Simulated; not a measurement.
Calculated with an electronic-structure code (gas phase, PBE0-D4/def2-TZVP geometries, no zero-point term in ΔE). CCSD(T)/CBS is the MP2 limit (def2-TZVPP, def2-QZVPP) plus CCSD(T) − MP2 in def2-TZVPP, frozen cores. DFT in def2-TZVPP. def2 core potentials past Kr. For Sn outer-core shells are correlated without core-valence functions, which leaves a few kJ/mol of doubt a bond. Each species was taken in one conformer, which may not be the lowest.

Consider the redistribution: `C[N](C)[SnH2][N](C)C` + `CO[Si](Cl)(Cl)N(C)C` → `C[N](C)[SnH]([N](C)C)[N](C)C` + `CO[SiH](Cl)Cl`.

```json
{"level": "r2SCANh-D4", "ΔE (kJ/mol)": "66.7"}
{"level": "BHLYP-D4", "ΔE (kJ/mol)": "68.1"}
{"level": "CCSD/def2-TZVPP", "ΔE (kJ/mol)": "61.6"}
{"level": "SCS-MP2/def2-QZVPP", "ΔE (kJ/mol)": "56.0"}
```

(1) What does CCSD(T)/CBS give? (An estimate is asked.)

Largest T1 diagnostic among the species: 0.012.

## Answers

(1) The calculation gave: +56.5 kJ/mol. The listed levels differ from it by 10.2, 11.6, 5.1, -0.5 kJ/mol.

From BLYP to BHLYP (50 % exact exchange), in def2-TZVPP and without D4, ΔE moves by +11.5 kJ/mol. In def2-TZVPP, CCSD(T) changes the Hartree–Fock value by −12.4 kJ/mol (the triples alone add −2.7 kJ/mol) and MP2 changes it by −14.0 kJ/mol. Leaving LDA and LC-ωPBE aside and taking each functional with its dispersion term where it has one, the values, not all of them listed here, spread over 13.9 kJ/mol, from BLYP-D4 to B97M-V. LDA lies +9.6 kJ/mol from PBE without D4.

CCSD(T)/CBS has its own doubt, a few kJ/mol and more with outer-core shells, so smaller differences from it don't rank the levels.

Wall times of runs on species here (9 to 29 atoms): BLYP-D4/def2-TZVPP single point (4 runs), 2 to 5 s each on 2 to 11 threads, plus one NVIDIA H100 GPU for 3 of the runs; PBE0-D4/def2-TZVP vibrational analysis, 2.3 min on 4 threads. They ran on AMD EPYC 7R13 or Arm Neoverse V1 (where recorded). Some hosts and some GPUs were shared with other jobs. The program was a development build.
